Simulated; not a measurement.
Isolated molecules relaxed with PBE0-D4/def2-TZVP; ΔE leaves out vibrations. CBS: MP2 limit from def2 TZ/QZ plus the TZ coupled-cluster correction, frozen cores. Functionals use def2-TZVPP. B3LYP here is the variant with VWN-RPA as its local correlation; programs differ in this. HSE06 is defined as in plane-wave codes. Elements past krypton have def2 core potentials. For Se, Sn outer-core shells are correlated without core-valence functions, which leaves a few kJ/mol of doubt a bond. Scalar relativity is left out up to krypton. One conformer a species, not always the lowest.

Reaction (ligand exchange at the Si–C bond): `[SiH3]C=[Se]` + `C[S][Sn][OH]` → `C[S][Sn][O][SiH3]` + `C=[Se]`

```tsv
level	ΔE (kcal/mol)	difference from CCSD(T)/CBS
PBE0-D4	-23.4	2.1
HSE06-D4	-23.3	2.2
ωB97X-V	-25.1	0.4
B2PLYP	-26.0	-0.5
PBE-QIDH	-25.0	0.5
revPBE	-21.2	4.3
BLYP	-24.1	1.4
B3LYP	-25.4	0.1
CAM-B3LYP	-26.3	-0.8
LC-ωPBE	-24.1	1.4
CCSD/def2-SVP	-27.0	-1.5
CCSD(T)/def2-SVP	-26.6	-1.1
MP2/def2-TZVPP	-25.8	-0.3
HF/def2-QZVPP	-30.6	-5.1
HF/CBS(def2)	-30.7	-5.2
MP2/CBS(def2)	-25.4	0.1
CCSD(T)/CBS	-25.5	0
```

Largest T1 diagnostic among the species: 0.016.

At CCSD(T), def2-SVP lies −1.1 kcal/mol from the extrapolated value and def2-TZVPP −0.4 kcal/mol. In def2-TZVPP, CCSD(T) changes the Hartree–Fock value by +4.4 kcal/mol (the triples alone add +0.6 kcal/mol) and MP2 changes it by +4.5 kcal/mol.

CCSD(T)/CBS has its own doubt, a few kJ/mol and more with outer-core shells, so smaller differences from it don't rank the levels.

Wall-clock times of runs on species here (4 to 11 atoms): PBE0-D4/def2-TZVPP single point (4 runs), 0.55 to 8 s each on 2 to 4 threads, plus one NVIDIA H100 GPU for one of the runs; PBE0-D4/def2-TZVP vibrational analysis (3 runs), 11 s to 2.1 min each on 2 to 4 threads. They ran on various AMD EPYC, Arm Neoverse and Intel Xeon processors. The hosts and some GPUs were shared, so the times are rough. The program was a development build.
